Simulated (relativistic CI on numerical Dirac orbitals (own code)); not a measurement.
# At LXXII: sensitivity of the levels to the model

Base calculation: Dirac-Coulomb-Breit CI, orbitals from a KLI potential per configuration, QED by a radiative potential, unscaled Slater integrals.

Configurations in the expansion (outside the closed core [Ne]): 3s2.3p2, 3s2.3p.3d, 3s.3p3, 3s2.3d2, 3p4, 3s.3p2.3d, 3p2.3d2, 3s.3p.3d2, 3p3.3d, 3s2.3d.4s, 3s2.3d.4p, 3s2.3p.4s, 3s.3p.3d.4s, 3p3.4s, 3s.3p.3d.4p, 3s2.3p.4p, 3p3.4p, 3s2.3p.4d, 3p2.3d.4s, 3s2.3p.4f, 3s.3p2.4s, 3p2.3d.4p, 3s.3p2.4p, 3s.3p2.4d, 3s.3p2.4f, 3s2.4s2, 3s2.3p.5s, 3s2.3p.5p, 3s2.4s.4p, 3s2.3p.5d, 3s2.3p.5f, 3s2.3p.5g, 3s2.4p2, 3s.3p.4s2, 3s.3p.4s.4p, 3s.3p2.5s. Levels of other configurations are missing.

Variants: (1) one mean potential for all configurations. Shifts of the energy above 3s2.3p2 3P_0, in eV, for the lowest level and the first level of each name with at least 55 % of one term (blank where a level changes its place among those of its configuration and J or its character, or is not in the variant):

```csv
Level,Base,Δ(1)
3s2.3p2 3P_0,0.00,0.00
3s2.3p2 3P_1,690.43,+0.01
3s2.3p2 1D_2,701.23,+0.01
3s2.3p.3d 3F°_2,952.61,-0.26
3s2.3p2 3P_2,1400.69,+0.02
3s2.3p2 1S_0,1425.12,+0.02
3s.3p3 3D°_3,1604.55,+0.19
3s.3p3 3P°_0,1616.57,+0.13
3s2.3p.3d 3P°_0,1698.46,-0.18
3s2.3p.3d 3F°_4,1813.38,-0.25
3s.3p2.3d 5D_0,1833.96,0.00
3s2.3p.3d 3D°_3,1851.31,-0.25
3s2.3p.3d 1P°_1,1864.60,-0.25
3s.3p2.3d 3G_5,2015.92,-0.03
```

At this charge energies of transitions that change n are usually good to better than 1 %, and those within a shell (Δn = 0) to a few per cent.

Ionisation energy from the two ground configurations alone: base 9326.51 eV. The NIST ASD value (theoretical) is 9330 eV.

LS names give the leading component of a level, which can be under half, so a name can repeat, a term be missing and a line seem to break the LS rules.

Run times: of two timed runs behind this, the shorter took 1.9 s of wall time and the longer 2.4 s, on one thread (processor not recorded).
